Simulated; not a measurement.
Values are calculated unless marked as measured or tabulated.
The molybdenum ion Mo9+, 33 electrons, occupied as [Ar] 3d10 4s1 4p3 5p1 (not the ground configuration). Code: a radial shooting solver on a logarithmic mesh with Libxc functionals. Model: Dirac Kohn-Sham, AM05, spin-unpolarised, spherical densities, finite nucleus; open shells fill j = l - 1/2 first; Fermi nuclear charge, rms radius 4.4091 fm.

Unscreened Slater integrals over Kohn-Sham orbitals (eV). Large and small components are both included. Empty in this configuration: 5p3/2.

| integral | value |
|---|---|
| F0(5p1/2,5p1/2) | 11.843 |
| F0(5p1/2,4p3/2) | 14.399 |
| G2(5p1/2,4p3/2) | 1.4360 |
| F0(5p1/2,4p1/2) | 14.449 |
| G0(5p1/2,4p1/2) | 1.0712 |
| F0(5p1/2,4s1/2) | 14.575 |
| G1(5p1/2,4s1/2) | 1.4442 |
| F0(5p1/2,5p3/2) | 11.767 |
| G2(5p1/2,5p3/2) | 6.2973 |
| F0(4p3/2,4p3/2) | 22.720 |
| F2(4p3/2,4p3/2) | 12.068 |
| F0(4p3/2,4p1/2) | 22.918 |
| G2(4p3/2,4p1/2) | 12.150 |
| F0(4p3/2,4s1/2) | 23.435 |
| G1(4p3/2,4s1/2) | 16.007 |
| F0(4p3/2,5p3/2) | 14.254 |
| F2(4p3/2,5p3/2) | 4.8410 |
| G0(4p3/2,5p3/2) | 1.0577 |
| G2(4p3/2,5p3/2) | 1.4285 |
| F0(4p1/2,4p1/2) | 23.122 |
| F0(4p1/2,4s1/2) | 23.658 |
| G1(4p1/2,4s1/2) | 16.235 |
| F0(4p1/2,5p3/2) | 14.303 |
| G2(4p1/2,5p3/2) | 1.4402 |
| F0(4s1/2,4s1/2) | 24.244 |
| F0(4s1/2,5p3/2) | 14.427 |
| G1(4s1/2,5p3/2) | 1.4901 |
| F0(5p3/2,5p3/2) | 11.694 |
| F2(5p3/2,5p3/2) | 6.2680 |

The calculation behind this took 0.1 s of wall time on one thread of Arm Neoverse V2. The host was shared with other jobs, which can slow a run.
